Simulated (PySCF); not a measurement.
NICS in isomers of C6H10O2SSi.

NICS is the negative of the GIAO shielding at a point without a nucleus: at the ring centre (0) and 1 Å above and below it (1); zz is the component along the ring normal. Level: GIAO PBE0/pcSseg-1 (PySCF, non-relativistic, gas phase) on the GFN2-xTB geometries, one conformer each. Atom numbers follow the mapped SMILES.

Question: Order these rings by mean NICS(1)zz, lowest (most negative) first (ppm).
A. ring C5–C6–C7–O8–C9 in `[CH3:1][S@@:2](=[O:3])[CH2:4][c:5]1[cH:6][cH:7][o:8][c:9]1[SiH3:10]`
B. ring C3–C4–S5–C6–C10 in `[CH3:1][O:2][c:3]1[cH:4][s:5][c:6]([CH2:7][O:8][SiH3:9])[cH:10]1`
C. ring C6–C7–C8–C9–S10 in `[CH3:1][O:2][SiH:3]([O:4][CH3:5])[c:6]1[cH:7][cH:8][cH:9][s:10]1`
D. ring C5–C6–O7–C8–C10 in `[CH3:1][S:2][SiH2:3][CH2:4][C:5]1=[CH:6][O:7][C:8](=[O:9])[CH2:10]1`
E. ring C3–C4–C5–C7 in `[CH3:1][S:2][C:3]1=[CH:4][C:5](=[O:6])[C@:7]1([CH3:8])[O:9][SiH3:10]`
F. ring C7–C8–C9–Si10 in `[O:1]=[CH:2][O:3][CH2:4][C:5](=[S:6])[C@H:7]1[CH2:8][CH2:9][SiH2:10]1`
G. ring C4–C5–C10 in `[CH3:1][SiH2:2][S:3][C:4]1=[C:5]([O:6][C:7]([CH3:8])=[O:9])[CH2:10]1`

Answer: C (-29.0), A (-26.4), B (-23.0), G (-9.1), D (-3.4), E (0.0), F (5.6).

| SMILES | ring | NICS(0) | NICS(1) | NICS(1)zz | HOMA | rms pucker (Å) | ring atoms with four or more neighbours |
| --- | --- | --- | --- | --- | --- | --- | --- |
| CO[SiH](OC)c1cccs1 | 5-membered ring with S; formal bonds all aromatic | -13.4 | -12.2 | -29.0 | 0.79 | 0.00 | 0 |
| C[S@@](=O)Cc1ccoc1[SiH3] | 5-membered ring with O; formal bonds all aromatic | -11.4 | -10.5 | -26.4 | 0.46 | 0.00 | 0 |
| COc1csc(CO[SiH3])c1 | 5-membered ring with S; formal bonds all aromatic | -12.8 | -10.2 | -23.0 | 0.76 | 0.00 | 0 |
| C[SiH2]SC1=C(OC(C)=O)C1 | 3-membered carbocycle; formal bonds 1 double, 2 single | -30.1 | -5.3 | -9.1 | – | 0.00 | 1 |
| CS[SiH2]CC1=COC(=O)C1 | 5-membered ring with O; formal bonds 1 double, 4 single | -2.3 | -2.9 | -3.4 | – | 0.00 | 1 |
| CSC1=CC(=O)[C@]1(C)O[SiH3] | 4-membered carbocycle; formal bonds 1 double, 3 single | 2.3 | -3.5 | 0.0 | – | 0.03 | 1 |
| O=COCC(=S)[C@H]1CC[SiH2]1 | 4-membered ring with Si; formal bonds all single | -0.7 | -0.5 | 5.6 | – | 0.04 | 4 |

NICS(0) gives another order. The isotropic NICS(1) gives another order. HOMA uses Krygowski's 1993 parameters; it is left out where a ring has a four-coordinate atom, a triple bond, no multiple bond or a kind of bond without parameters. NICS(1) and NICS(1)zz are means over the two faces.

Cost: 7 timed runs behind this (PBE0/pcSseg-1 NMR shielding; inputs of 20 atoms) took 62 to 78 s of wall time each (median 75 s), on one thread of Arm Neoverse V1. The hosts were shared with other jobs.
